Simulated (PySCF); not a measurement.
Isomers of C6H11PS.

All values: PBE0/pcSseg-1 (PySCF) at GFN2-xTB geometries, gas phase, one conformer each.

Question: Rank by dipole moment, lowest first.
A. `[CH3:1][C:2]1=[CH:3][P@@:4]([CH3:5])(=[S:6])[CH2:7][CH2:8]1` with C2–C3–P4–C5 99°, C3–P4–C7–C8 17°, P4–C7–C8–C2 -22°, C1–C2–C8–C7 -164°
B. `[CH3:1][CH2:2][C@@H:3]([CH3:4])[P:5]1(=[S:6])[CH:7]=[CH:8]1` with C1–C2–C3–C4 -178°, C2–C3–P5–S6 -53°
C. `[CH3:1][C:2]1=[CH:3][CH2:4][P@:5]([CH3:6])(=[S:7])[CH2:8]1` with C2–C3–C4–P5 -17°, C3–C4–P5–C6 -83°, C4–P5–C8–C2 -22°, C1–C2–C8–P5 -164°
D. `[CH2:1]=[CH:2][C@@H:3]1[CH2:4][P@H:5](=[S:6])[C@H:7]1[CH3:8]` with C1–C2–C3–C4 -128°, C2–C3–C4–P5 -142°, C3–C4–P5–S6 142°, C4–P5–C7–C8 -139°, C2–C3–C7–P5 142°
E. `[CH3:1][CH2:2][C:3]1=[C:4]([CH3:5])[P@@:6]1([CH3:7])=[S:8]` with C1–C2–C3–C4 138°
F. `[CH2:1]=[CH:2][P:3]([CH:4]=[CH2:5])[CH2:6][S:7][CH3:8]` with C1–C2–P3–C4 36°, C2–P3–C4–C5 -132°, C2–P3–C6–S7 70°, P3–C6–S7–C8 166°

Answer: F (2.49 D), B (4.32 D), D (4.56 D), C (5.08 D), E (5.26 D), A (5.71 D).

Question: Rank by the highest Hirshfeld charge on any atom, highest value first.
A. `[CH3:1][C:2]1=[CH:3][P@@:4]([CH3:5])(=[S:6])[CH2:7][CH2:8]1` with C2–C3–P4–C5 99°, C3–P4–C7–C8 17°, P4–C7–C8–C2 -22°, C1–C2–C8–C7 -164°
B. `[CH3:1][CH2:2][C:3]1=[C:4]([CH3:5])[P@@:6]1([CH3:7])=[S:8]` with C1–C2–C3–C4 138°
C. `[CH3:1][C:2]#[C:3][P@H:4](=[S:5])[CH:6]([CH3:7])[CH3:8]` with C3–P4–C6–C7 -169°
D. `[CH2:1]=[CH:2][C@@H:3]1[C@@H:4]([CH3:5])[CH2:6][P@H:7]1=[S:8]` with C1–C2–C3–C4 -139°, C2–C3–C4–C5 94°, C3–C4–C6–P7 21°, C4–C6–P7–S8 -141°, C2–C3–P7–C6 140°
E. `[CH3:1][C:2]1=[CH:3][CH2:4][P@:5]([CH3:6])(=[S:7])[CH2:8]1` with C2–C3–C4–P5 -17°, C3–C4–P5–C6 -83°, C4–P5–C8–C2 -22°, C1–C2–C8–P5 -164°
F. `[CH2:1]=[C:2]([CH3:3])[P@H:4](=[S:5])[CH:6]1[CH2:7][CH2:8]1` with C1–C2–P4–S5 5°, C2–P4–C6–C7 88°

Answer: E (+0.352 e), A (+0.340 e), C (+0.329 e), F (+0.318 e), D (+0.304 e), B (+0.282 e).

Question: Rank by the lowest Hirshfeld charge on any atom, highest value first.
A. `[CH2:1]=[CH:2][P:3]([CH:4]=[CH2:5])[CH2:6][S:7][CH3:8]` with C1–C2–P3–C4 36°, C2–P3–C4–C5 -132°, C2–P3–C6–S7 70°, P3–C6–S7–C8 166°
B. `[CH3:1][C:2]1=[CH:3][P@@:4]([CH3:5])(=[S:6])[CH2:7][CH2:8]1` with C2–C3–P4–C5 99°, C3–P4–C7–C8 17°, P4–C7–C8–C2 -22°, C1–C2–C8–C7 -164°
C. `[CH2:1]=[CH:2][C@@H:3]1[CH2:4][P@H:5](=[S:6])[C@H:7]1[CH3:8]` with C1–C2–C3–C4 -128°, C2–C3–C4–P5 -142°, C3–C4–P5–S6 142°, C4–P5–C7–C8 -139°, C2–C3–C7–P5 142°
D. `[CH3:1]/[CH:2]=[CH:3]/[P:4]1(=[S:5])[CH2:6][CH2:7][CH2:8]1` with C2–C3–P4–S5 91°, C3–P4–C6–C7 -87°, P4–C6–C7–C8 -19°, C6–C7–C8–P4 19°, C3–P4–C8–C7 89°
E. `[CH3:1][C:2]#[C:3][P@H:4](=[S:5])[CH:6]([CH3:7])[CH3:8]` with C3–P4–C6–C7 -169°
F. `[CH2:1]=[C:2]([CH3:3])[P@H:4](=[S:5])[CH:6]1[CH2:7][CH2:8]1` with C1–C2–P4–S5 5°, C2–P4–C6–C7 88°

Answer: A (-0.124 e), F (-0.285 e), E (-0.306 e), C (-0.324 e), D (-0.342 e), B (-0.356 e).

All values together:

```json
{"SMILES": "CC#C[P@H](=S)C(C)C", "μ (D)": "4.87", "HOMO (eV)": "-6.52", "LUMO (eV)": "-0.23", "lowest IAO charge (e)": "-0.587 (S)", "highest IAO charge (e)": "+0.986 (P)", "lowest Hirshfeld charge (e)": "-0.306 (S)", "highest Hirshfeld charge (e)": "+0.329 (P)"}
{"SMILES": "C=C[C@@H]1C[P@H](=S)[C@H]1C", "μ (D)": "4.56", "HOMO (eV)": "-6.59", "LUMO (eV)": "-0.34", "lowest IAO charge (e)": "-0.566 (S)", "highest IAO charge (e)": "+0.909 (P)", "lowest Hirshfeld charge (e)": "-0.324 (S)", "highest Hirshfeld charge (e)": "+0.303 (P)"}
{"SMILES": "C=C[C@@H]1[C@@H](C)C[P@H]1=S", "μ (D)": "4.62", "HOMO (eV)": "-6.53", "LUMO (eV)": "-0.39", "lowest IAO charge (e)": "-0.560 (S)", "highest IAO charge (e)": "+0.913 (P)", "lowest Hirshfeld charge (e)": "-0.320 (S)", "highest Hirshfeld charge (e)": "+0.304 (P)"}
{"SMILES": "C=CP(C=C)CSC", "μ (D)": "2.49", "HOMO (eV)": "-6.39", "LUMO (eV)": "-0.48", "lowest IAO charge (e)": "-0.524 (C)", "highest IAO charge (e)": "+0.538 (P)", "lowest Hirshfeld charge (e)": "-0.124 (C)", "highest Hirshfeld charge (e)": "+0.156 (P)"}
{"SMILES": "S=[P@]12CC[C@H](CC1)C2", "μ (D)": "5.14", "HOMO (eV)": "-6.36", "LUMO (eV)": "0.59", "lowest IAO charge (e)": "-0.588 (S)", "highest IAO charge (e)": "+1.053 (P)", "lowest Hirshfeld charge (e)": "-0.340 (S)", "highest Hirshfeld charge (e)": "+0.331 (P)"}
{"SMILES": "CC1=CC[P@](C)(=S)C1", "μ (D)": "5.08", "HOMO (eV)": "-6.34", "LUMO (eV)": "0.00", "lowest IAO charge (e)": "-0.653 (C)", "highest IAO charge (e)": "+1.087 (P)", "lowest Hirshfeld charge (e)": "-0.351 (S)", "highest Hirshfeld charge (e)": "+0.352 (P)"}
{"SMILES": "C=C(C)[P@H](=S)C1CC1", "μ (D)": "4.56", "HOMO (eV)": "-6.62", "LUMO (eV)": "-0.58", "lowest IAO charge (e)": "-0.600 (S)", "highest IAO charge (e)": "+0.962 (P)", "lowest Hirshfeld charge (e)": "-0.285 (S)", "highest Hirshfeld charge (e)": "+0.318 (P)"}
{"SMILES": "C=C(C)[PH](=S)C(=C)C", "μ (D)": "4.66", "HOMO (eV)": "-6.40", "LUMO (eV)": "-0.73", "lowest IAO charge (e)": "-0.599 (S)", "highest IAO charge (e)": "+0.951 (P)", "lowest Hirshfeld charge (e)": "-0.316 (S)", "highest Hirshfeld charge (e)": "+0.310 (P)"}
{"SMILES": "C/C=C/P1(=S)CCC1", "μ (D)": "5.02", "HOMO (eV)": "-6.24", "LUMO (eV)": "-0.66", "lowest IAO charge (e)": "-0.588 (S)", "highest IAO charge (e)": "+1.060 (P)", "lowest Hirshfeld charge (e)": "-0.342 (S)", "highest Hirshfeld charge (e)": "+0.332 (P)"}
{"SMILES": "CCC1=C(C)[P@@]1(C)=S", "μ (D)": "5.26", "HOMO (eV)": "-6.09", "LUMO (eV)": "-0.25", "lowest IAO charge (e)": "-0.648 (C)", "highest IAO charge (e)": "+1.000 (P)", "lowest Hirshfeld charge (e)": "-0.349 (S)", "highest Hirshfeld charge (e)": "+0.282 (P)"}
{"SMILES": "CC1=C[P@@](C)(=S)CC1", "μ (D)": "5.71", "HOMO (eV)": "-6.19", "LUMO (eV)": "-0.48", "lowest IAO charge (e)": "-0.654 (C)", "highest IAO charge (e)": "+1.093 (P)", "lowest Hirshfeld charge (e)": "-0.356 (S)", "highest Hirshfeld charge (e)": "+0.340 (P)"}
{"SMILES": "CC[C@@H](C)P1(=S)C=C1", "μ (D)": "4.32", "HOMO (eV)": "-6.43", "LUMO (eV)": "-0.89", "lowest IAO charge (e)": "-0.574 (S)", "highest IAO charge (e)": "+0.999 (P)", "lowest Hirshfeld charge (e)": "-0.299 (S)", "highest Hirshfeld charge (e)": "+0.305 (P)"}
```

Conformers: `[CH3:1][C:2]#[C:3][P@H:4](=[S:5])[CH:6]([CH3:7])[CH3:8]` with C3–P4–C6–C7 -169°; `[CH2:1]=[CH:2][C@@H:3]1[CH2:4][P@H:5](=[S:6])[C@H:7]1[CH3:8]` with C1–C2–C3–C4 -128°, C2–C3–C4–P5 -142°, C3–C4–P5–S6 142°, C4–P5–C7–C8 -139°, C2–C3–C7–P5 142°; `[CH2:1]=[CH:2][C@@H:3]1[C@@H:4]([CH3:5])[CH2:6][P@H:7]1=[S:8]` with C1–C2–C3–C4 -139°, C2–C3–C4–C5 94°, C3–C4–C6–P7 21°, C4–C6–P7–S8 -141°, C2–C3–P7–C6 140°; `[CH2:1]=[CH:2][P:3]([CH:4]=[CH2:5])[CH2:6][S:7][CH3:8]` with C1–C2–P3–C4 36°, C2–P3–C4–C5 -132°, C2–P3–C6–S7 70°, P3–C6–S7–C8 166°; `[CH3:1][C:2]1=[CH:3][CH2:4][P@:5]([CH3:6])(=[S:7])[CH2:8]1` with C2–C3–C4–P5 -17°, C3–C4–P5–C6 -83°, C4–P5–C8–C2 -22°, C1–C2–C8–P5 -164°; `[CH2:1]=[C:2]([CH3:3])[P@H:4](=[S:5])[CH:6]1[CH2:7][CH2:8]1` with C1–C2–P4–S5 5°, C2–P4–C6–C7 88°; `[CH2:1]=[C:2]([CH3:3])[PH:4](=[S:5])[C:6](=[CH2:7])[CH3:8]` with C1–C2–P4–S5 13°, C2–P4–C6–C7 39°; `[CH3:1]/[CH:2]=[CH:3]/[P:4]1(=[S:5])[CH2:6][CH2:7][CH2:8]1` with C2–C3–P4–S5 91°, C3–P4–C6–C7 -87°, P4–C6–C7–C8 -19°, C6–C7–C8–P4 19°, C3–P4–C8–C7 89°; `[CH3:1][CH2:2][C:3]1=[C:4]([CH3:5])[P@@:6]1([CH3:7])=[S:8]` with C1–C2–C3–C4 138°; `[CH3:1][C:2]1=[CH:3][P@@:4]([CH3:5])(=[S:6])[CH2:7][CH2:8]1` with C2–C3–P4–C5 99°, C3–P4–C7–C8 17°, P4–C7–C8–C2 -22°, C1–C2–C8–C7 -164°; `[CH3:1][CH2:2][C@@H:3]([CH3:4])[P:5]1(=[S:6])[CH:7]=[CH:8]1` with C1–C2–C3–C4 -178°, C2–C3–P5–S6 -53°.

Cost: 12 timed runs behind this (PBE0/pcSseg-1 NMR shielding; inputs of 19 atoms) needed 28 to 99 s of wall time each (median 46 s), on one thread of various Arm Neoverse processors (where recorded). Some hosts were shared with other jobs, which can slow a run.
